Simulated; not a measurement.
Reactions of C$_{2}$H$_{5}$AsO$_{2}$ (`CC(=O)O[AsH2]`).

Program: an electronic-structure code. Geometries: PBE0-D4/def2-TZVP. ΔE: electronic, gas phase. CCSD(T)/CBS adds triple-zeta CCSD(T) − MP2 to the extrapolated MP2 energy (def2 sets, frozen cores). This one scheme is used for every species. Functionals use def2-TZVPP. B3LYP here is the variant with VWN-RPA as its local correlation; programs differ in this. For As outer-core shells are correlated without core-valence functions, which leaves a few kJ/mol of doubt a bond. Scalar relativity is left out up to krypton. Each species was taken in one conformer, which may not be the lowest.

| reaction | ωB97X-V (kJ/mol) | MP2/CBS(def2) (kJ/mol) | B3LYP-D4 (kJ/mol) | r2SCAN-D4 (kJ/mol) | CCSD(T)/CBS(def2) (kJ/mol) |
| --- | --- | --- | --- | --- | --- |
| `CC(=O)O[AsH2]` + `C[SiH2][SiH]([AlH2])Cl` → `[AlH2][SiH](Cl)[AsH2]` + `C[SiH2]OC(C)=O` | -137 | -156 | -136 | -140 | -147 |
| `CC(=O)O[AsH2]` + H₂ → `[AsH3]` + `CC(=O)O` | -45 | -40 | -40 | -43 | -46 |
| `CC(=O)O[AsH2]` + `OB(Cl)Cl` → `CC(=O)OB(Cl)Cl` + `O[AsH2]` | 56 | 56 | 56 | 59 | 55 |
| `CC(=O)O[AsH2]` + `CCCCCCC` → `CCC[AsH2]` + `CCCCOC(C)=O` | 36 | 35 | 38 | 35 | 33 |
| `CC(=O)O[AsH2]` + H₂O → `O[AsH2]` + `CC(=O)O` | 7 | 15 | 11 | 9 | 14 |

Largest T1 diagnostic: 0.015, for `CC(=O)O[AsH2]`.

Wall-clock times of runs on species here: PBE0-D4/def2-TZVP vibrational analysis (10 runs), 0.15 s to 4 min each. They ran on 2 to 4 threads of various AMD EPYC and Arm Neoverse processors (where recorded). Some shared hosts; development build.
